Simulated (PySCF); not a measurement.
Two species compared at the same levels of theory.

First species: C₆H₉NO₂Si.
Structure used (GFN2-xTB), in Å, numbered top down from 1:
```xyz
19
C6H9NO2Si angstrom
C      3.660    0.308   -0.522
C      2.254   -0.196   -0.239
O      1.341    0.805   -0.659
C      0.030    0.579   -0.546
C     -0.595   -0.503   -0.064
Si    -2.447   -0.662   -0.007
C     -2.987   -1.142    1.721
N     -3.306   -1.444    2.779
C     -3.343    1.010   -0.328
O     -2.848    1.928   -0.930
H      3.772    0.514   -1.583
H      3.844    1.226    0.029
H      4.389   -0.440   -0.225
H      2.122   -0.390    0.834
H      2.062   -1.126   -0.790
H     -0.522    1.435   -0.912
H     -0.012   -1.341    0.296
H     -3.044   -1.665   -0.900
H     -4.381    1.113    0.054
```

Second species: C6H9NO2Si.
SMILES with atom numbers: `[CH2:1]=[N:2][C:3]1=[CH:4][CH2:5][O:6][SiH2:7][C:8](=[O:9])[CH2:10]1` (hydrogens: H11, H12 on C1; H13 on C4; H14, H15 on C5; H16, H17 on Si7; H18, H19 on C10)

Levels: PBE0/pcSseg-1 for HOMO energy, LUMO energy and HOMO–LUMO gap. Geometries: GFN2-xTB. Each structure is a single optimised conformer of the isolated species, non-relativistic unless stated; the electronic structure was computed with PySCF and density fitting.

Dipoles, sizes and rotational constants follow the conformer. The torsions of the flexible species, by atom-mapped SMILES:
- `[CH3:1][CH2:2][O:3]/[CH:4]=[CH:5]/[Si@@H:6]([C:7]#[N:8])[CH:9]=[O:10]`: C1–C2–O3–C4 178°, C2–O3–C4–C5 0°, C4–C5–Si6–C7 -128°, C5–Si6–C9–O10 24°

The conformers of `C=NC1=CCO[SiH2]C(=O)C1` aren't listed.

Values for the first species:

```
HOMO energy   : -7.35 eV
LUMO energy   : -1.99 eV
HOMO–LUMO gap : 5.36 eV
```

Task: Estimate the same properties for the second species, and the change in each.

Result: 
| property | first | second | second less first |
| --- | --- | --- | --- |
| HOMO energy | -7.35 eV | -6.52 eV | +0.83 eV |
| LUMO energy | -1.99 eV | -1.59 eV | +0.40 eV |
| HOMO–LUMO gap | 5.36 eV | 4.93 eV | -0.43 eV |

Cost: of two timed runs behind this (PBE0/pcSseg-1 NMR shielding; inputs of 19 atoms), the shorter took 50 s of wall time and the longer 2 min, on one thread of Arm Neoverse V2 or Intel Xeon at 2.5 GHz. The hosts were shared with other jobs, which can slow a run.
